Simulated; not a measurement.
The numbers below are computed, except where a source is named.
Coulomb parameter of the 4d shell of the technetium ion Tc3+ in the model configuration [Kr] 4d3 5p1, as a second difference U = [E(n + 0.25) + E(n - 0.25) - 2 E(n)] / (0.25)^2 with all orbitals relaxed. "Bare": the charge of the atom changes with n. "Screened": the 5p shell takes up the change at fixed total charge, which measures U(4d,4d) + U(5p,5p) - 2 U(4d,5p). Code: a radial shooting solver on a logarithmic mesh with Libxc functionals. Model: Dirac Kohn-Sham, BLYP, spin-unpolarised, spherical densities, point nucleus; open shells are shared between the two j in proportion to 2j + 1. Estimate both.

Answer. U(bare) = 13.623 eV, U(screened by 5p) = 2.725 eV.

Time and hardware: 5 timed runs behind this took 0.12 to 0.13 s of wall time each (median 0.12 s), on one thread (processor not recorded).
